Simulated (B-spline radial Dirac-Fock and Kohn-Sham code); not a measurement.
Level of theory: Dirac-Fock ΔSCF + Breit + QED; a radial finite-basis atomic code. Free neutral atoms.

Question: Order these X-ray lines by photon energy, lowest first.
A. Ba Lβ1
B. Sn Lγ1
C. In Lγ3
D. Cf Mβ
E. Cs Lα1
F. Ba Lβ7

Answer: D (3947.9 eV), B (4133.2 eV), C (4162.3 eV), E (4286.8 eV), A (4828.3 eV), F (5214.5 eV).

Values without a named source are computed, but for edge energies of neutral atoms, which are taken from tables.
